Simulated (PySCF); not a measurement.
Computed structure and properties of [Er(MeCN)]3+

System: [Er(MeCN)]3+ (singlet in the valence; each metal's 4f electrons, 11 of them, lie in its core potential, out of spins and levels); start: template (C3v). Method: PySCF 2.14.0, RKS PBE0, Er lcecp-1-SVP with ECP57, N def2-SVP, C def2-SVP, H def2-SVP; non-relativistic Hamiltonian with scalar-relativistic core potentials where named; density fitting; no spin-orbit coupling.

Input of the relaxation:

```python
mol = gto.M(atom='''
Er     0.00001     0.00000    -0.75488
N     -0.00003    -0.00000     1.72762
C     -0.00005    -0.00000     2.88762
C     -0.00007    -0.00000     4.34762
H     -1.02775     0.00001     4.71090
H      0.51376    -0.89000     4.71092
H      0.51377     0.88999     4.71092''',
    basis={'Er': 'lcecp-1-SVP', 'N': 'def2-SVP', 'C': 'def2-SVP', 'H': 'def2-SVP'},
    ecp={'Er': 'lcecp-1-SVP'},
    charge=3, spin=0)
mf = dft.RKS(mol, xc='PBE0')
mf.grids.atom_grid = (50, 194)  # f atoms: unpruned, at least (60, 302)
mf = mf.density_fit()  # fitting sets: Er AutoAux, N def2-universal-JKFIT, C def2-universal-JKFIT, H def2-universal-JKFIT
mf.conv_tol = 1e-08; mf.max_cycle = 55
mf.kernel(dm0)  # dm0: converged density of the start geometry
# quasi-Newton relaxation in Cartesian coordinates to a largest gradient under 0.00045 Eh/bohr, steps kept in the point group
```

Run from Python with OMP_NUM_THREADS=2; the lines above give its settings. Where DIIS fails, smearing, a level shift and second-order steps follow.
It took 14 s on 2 threads of Arm Neoverse V2, with other jobs on the host, from the converged density of the start.

Course of the relaxation:

```json
{"step": "0", "energy above end (eV)": "0.8925", "largest force component within the symmetry (eV/Å)": "5.078"}
{"step": "1", "energy above end (eV)": "0.3961", "largest force component within the symmetry (eV/Å)": "2.683"}
{"step": "2", "energy above end (eV)": "0.0757", "largest force component within the symmetry (eV/Å)": "2.708"}
{"step": "3", "energy above end (eV)": "0.0136", "largest force component within the symmetry (eV/Å)": "0.644"}
{"step": "4", "energy above end (eV)": "0.0007", "largest force component within the symmetry (eV/Å)": "0.134"}
{"step": "5", "energy above end (eV)": "0.0000", "largest force component within the symmetry (eV/Å)": "0.021"}
{"step": "6", "energy above end (eV)": "0.0000", "largest force component within the symmetry (eV/Å)": "0.004"}
```

Relaxed geometry (C3v):

```xyz
7

Er    0.0000    0.0000   -0.4183
N     0.0000    0.0000    1.6790
C    -0.0001    0.0000    2.8689
C    -0.0001    0.0000    4.2660
H    -1.0503    0.0000    4.6484
H     0.5251   -0.9096    4.6484
H     0.5251    0.9095    4.6484
```

| contact | Å |
| --- | --- |
| Er1–N2 (MeCN) | 2.097 |

On the finer grid (75, 302):

The HOMO is -24.39 eV. The LUMO is -18.61 eV and the dipole about the centre of mass is 6.47 D. The set of Mulliken populations of Er1 outside the core potential is s 2.10, p 6.06, d 0.50, f 0.02 and the D3(BJ) dispersion energy (not in the energies) is -0.146 eV.

| atom | Mulliken (e) | Löwdin (e) | spin (e) |
| --- | --- | --- | --- |
| Er1 | 2.32 | 2.19 | 0.00 |
| N2 | -0.22 | -0.13 | 0.00 |
| C3 | 0.17 | 0.43 | 0.00 |
| C4 | -0.04 | -0.02 | 0.00 |
| H5 | 0.25 | 0.17 | 0.00 |
| H6 | 0.25 | 0.17 | 0.00 |
| H7 | 0.25 | 0.17 | 0.00 |

The 4f levels lie in the core potential and are missing. Their spin isn't counted.

A rough frequency check found all modes real, so this is a minimum.

Taking off one MeCN (charge 0, singlet; the rest: singlet) in vacuum, both parts rigid, costs 7.92 eV; the small basis without counterpoise inflates it. Parting with an electron moved from the ligand to the metal can be far cheaper, even downhill.

Rigid scan of MeCN along the line from its metal:

distance to N2 (Å), energy (eV) and a bar:
```
     1.80      1.290 ##############################
     1.90      0.493 ###########
     2.00      0.107 ##
     2.10      0.000 
     2.20      0.081 ##
     2.30      0.283 #######
     2.50      0.878 ####################
```

One start shape was tried, so this needn't be the lowest isomer.

An lcecp potential fixes the number of 4f electrons, so in runs with it no electron can move into or out of that shell.
